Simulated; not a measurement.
Stepwise reaction of `CB(C)[SiH3]` with hydrogen fluoride, as a gas-phase model of exchange steps in deposition or etching. ΔE in kJ/mol.

Program: an electronic-structure code. Geometries: PBE0-D4/def2-TZVP. ΔE: electronic, gas phase. CCSD(T)/CBS adds triple-zeta CCSD(T) − MP2 to the extrapolated MP2 energy (def2 sets, frozen cores). This one scheme is used for every species. DFT in def2-TZVPP. B3LYP here is the variant with VWN-RPA as its local correlation; programs differ in this.

| step | reaction | PBE-D4 | B3LYP-D4 | ωB97M-V | CCSD(T)/CBS |
| --- | --- | --- | --- | --- | --- |
| 1 | `CB(C)[SiH3]` + H–F → `CB(F)[SiH3]` + CH₄ | -141.5 | -150.5 | -147.6 | -139.3 |

Problem. Give the row of step 2, `CB(F)[SiH3]` + H–F → `FB(F)[SiH3]` + CH₄. (Estimate.)

Solution. Computed: 
| step | reaction | PBE-D4 | B3LYP-D4 | ωB97M-V | CCSD(T)/CBS |
| --- | --- | --- | --- | --- | --- |
| 2 | `CB(F)[SiH3]` + H–F → `FB(F)[SiH3]` + CH₄ | -151.6 | -161.3 | -159.4 | -153.0 |

Problem. By hand: ΔE of the 2 steps together at CCSD(T)/CBS.

Solution. (-139.3) + (-153.0) = -292.3 kJ/mol, or -146.2 kJ/mol a step.

In ΔE each step is lower than the one before. All are downhill at CCSD(T)/CBS. PBE-D4 differs from CCSD(T)/CBS by -2.2 to 1.4 kJ/mol a step. Isolated molecules leave out the surface, adducts and barriers. Largest T1 diagnostic: 0.014.

Wall-clock times of runs on species here (2 to 13 atoms): PBE-D4/def2-TZVPP single point (5 runs), 0.2 to 3.3 s each; PBE0-D4/def2-TZVP vibrational analysis (5 runs), 1.2 s to 2.4 min each. They ran on 2 to 4 threads of Arm Neoverse N1 or Arm Neoverse V2 (where recorded). Some hosts were shared with other jobs. The program was a development build.
